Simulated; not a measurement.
Consider the cleavage of the Zn–Ga bond: `CO[CH2][GaH][ZnH]` + `BNC` → `B[N](C)[ZnH]` + `CO[CH2][GaH2]`.

Computed with an electronic-structure code on PBE0-D4/def2-TZVP structures; ΔE is electronic, products minus reactants. CCSD(T)/CBS adds triple-zeta CCSD(T) − MP2 to the extrapolated MP2 energy (def2 sets, frozen cores). Functionals use def2-TZVPP. B3LYP here is the variant with VWN-RPA as its local correlation; programs differ in this. For Ga outer-core shells are correlated without core-valence functions, which leaves a few kJ/mol of doubt a bond. Scalar relativity is left out up to krypton. One conformer a species, not always the lowest.

`CO[CH2][GaH][ZnH]`:

Cartesian coordinates in Å:
```
C -0.321 1.116 -1.253
O -0.571 1.306 0.104
C -1.132 0.156 0.706
Ga 0.159 -1.349 1.027
Zn 2.555 -1.128 0.543
H 0.136 2.025 -1.644
H -1.246 0.908 -1.811
H 0.370 0.271 -1.423
H -2.020 -0.182 0.148
H -1.495 0.465 1.694
H -0.514 -2.617 1.706
H 4.078 -0.972 0.204
```

`BNC`:

Cartesian coordinates in Å:
```
B -1.138 -0.798 0.230
N -0.158 0.147 0.479
C 0.925 0.526 -0.398
H -1.123 -1.387 -0.813
H -1.972 -0.998 1.065
H -0.167 0.645 1.355
H 0.857 -0.057 -1.317
H 0.877 1.588 -0.661
H 1.900 0.334 0.060
```

`B[N](C)[ZnH]`:

Cartesian coordinates in Å:
```
B -1.288 -0.520 -0.076
N 0.006 -0.028 -0.076
C 0.592 0.662 1.052
Zn 0.774 -0.418 -1.713
H -1.681 -1.084 -1.076
H -2.018 -0.404 0.874
H -0.128 0.723 1.874
H 1.483 0.145 1.422
H 0.892 1.681 0.789
H 1.369 -0.757 -3.071
```

`CO[CH2][GaH2]`:

Cartesian coordinates in Å:
```
C -1.690 0.492 0.451
O -0.654 -0.191 -0.201
C 0.637 0.217 0.226
Ga 1.761 -0.966 -0.916
H -2.637 0.116 0.060
H -1.656 0.322 1.536
H -1.629 1.574 0.267
H 0.761 0.044 1.305
H 0.787 1.290 0.039
H 2.131 -0.513 -2.374
H 2.188 -2.385 -0.393
```

| level | ΔE (kJ/mol) | difference from CCSD(T)/CBS |
| --- | --- | --- |
| PBE-D4 | 38.8 | 12.7 |
| B3LYP-D4 | 34.5 | 8.4 |
| PBE | 39.2 | 13.1 |
| r2SCAN | 27.1 | 1.0 |
| HF/def2-TZVPP | 28.1 | 2.0 |
| SCS-MP2/def2-TZVPP | 11.7 | -14.4 |
| CCSD(T)/def2-TZVPP | 18.2 | -7.9 |
| MP2/def2-QZVPP | 14.1 | -12.0 |
| MP2/CBS(def2) | 18.5 | -7.6 |
| CCSD/CBS(def2) | 27.8 | 1.7 |
| CCSD(T)/CBS | 26.1 | 0 |

Largest T1 diagnostic among the species: 0.016.

In def2-TZVPP, CCSD(T) changes the Hartree–Fock value by −9.9 kJ/mol (the triples alone add −1.7 kJ/mol) and MP2 changes it by −17.5 kJ/mol.

CCSD(T)/CBS has its own doubt, a few kJ/mol and more with outer-core shells, so smaller differences from it don't rank the levels.

Wall times of runs on species here (9 to 12 atoms): PBE0-D4/def2-TZVPP single point (4 runs), 0.85 to 2.9 s each on 2 to 4 threads, plus one NVIDIA H100 GPU for one of the runs; B3LYP-D4/def2-TZVPP single point (4 runs), 1.1 to 4.2 s each on 2 to 4 threads, plus one NVIDIA H100 GPU for one of the runs; PBE0-D4/def2-TZVP relaxation (4 runs), 4.7 to 36 s each on 2 to 4 threads, plus one NVIDIA H100 GPU for one of the runs; CCSD(T)/def2-TZVPP single point (2 runs), 10 s to 2.7 min each on 4 threads. They ran on various AMD EPYC and Arm Neoverse processors. The hosts and some GPUs were shared, so the times are rough. The program was a development build.
